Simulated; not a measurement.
The structure below was handed to an optimiser as a first guess. Cl2Ge2H2, drawn as [Cl][Ge]([Cl])=[GeH2].

```xyz
6

Cl     2.0565     1.6903     1.0077
Cl     2.0261    -1.6537    -0.8474
Ge    -1.2383     0.1456    -0.0453
Ge     0.9438     0.3048    -0.3386
H     -1.9424    -0.8493    -1.0337
H     -1.8457     0.3622     1.2572
```
Charge 0, spin multiplicity 1.

Problem. What does the optimisation end at, by PBE0/def2-TZVP, restricted as run?

Solution. After 14 energy evaluations the energy has fallen by 36.7 kcal/mol and the intended bonds are there. The end point (Cs): minimum.

Final geometry:
```xyz
6

Cl     2.1248     1.3823     1.0409
Cl     2.1778    -1.1721    -1.1766
Ge    -1.3573    -0.4823     0.5220
Ge     0.8366     0.1548    -0.1567
H     -1.8705    -0.8564    -0.9091
H     -1.9115     0.9736     0.6794
```

Another start of this set ends 10.5 kcal/mol lower at this level (bonds 3 Cl–Ge, 1 Ge–Ge, 2 Ge–H; C1). Bonds are judged by distance (1.2 times the sum of covalent radii, 1.32 for bridging hydrogen, 1.5 where pieces are held stiffly; atoms across a flat four-ring of two O, N, S or halogen bridges, and doubly bridged s-block atoms, are not joined).
